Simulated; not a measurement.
The structure below was handed to an optimiser as a first guess. PbH2, start shape: bent 150.

```xyz
3

Pb     0.0000     0.0000    -0.3228
H      1.8070     0.0000     0.1614
H     -1.8070     0.0000     0.1614
```
Charge 0, spin multiplicity 1.

Q: Does this structure survive relaxation with frozen-core CCSD(T)/def2-TZVP with def2 ECPs, restricted, and what comes out?

A: After 8 energy evaluations the energy has fallen by 152.8 kJ/mol and the intended bonds are there, in a shape that is bent, 90°. The end point (C2v): minimum.

Final distances Pb1–H2 1.841 Å, Pb1–H3 1.841 Å; angles at Pb1 90°.

Frozen orbitals beyond the core potentials: 4. Spin–orbit coupling is left out, which matters for heavy atoms. Bonds are judged by distance (1.2 times the sum of covalent radii, 1.32 for bridging hydrogen, 1.5 where pieces are held stiffly; atoms across a flat four-ring of two O, N, S or halogen bridges, and doubly bridged s-block atoms, are not joined).
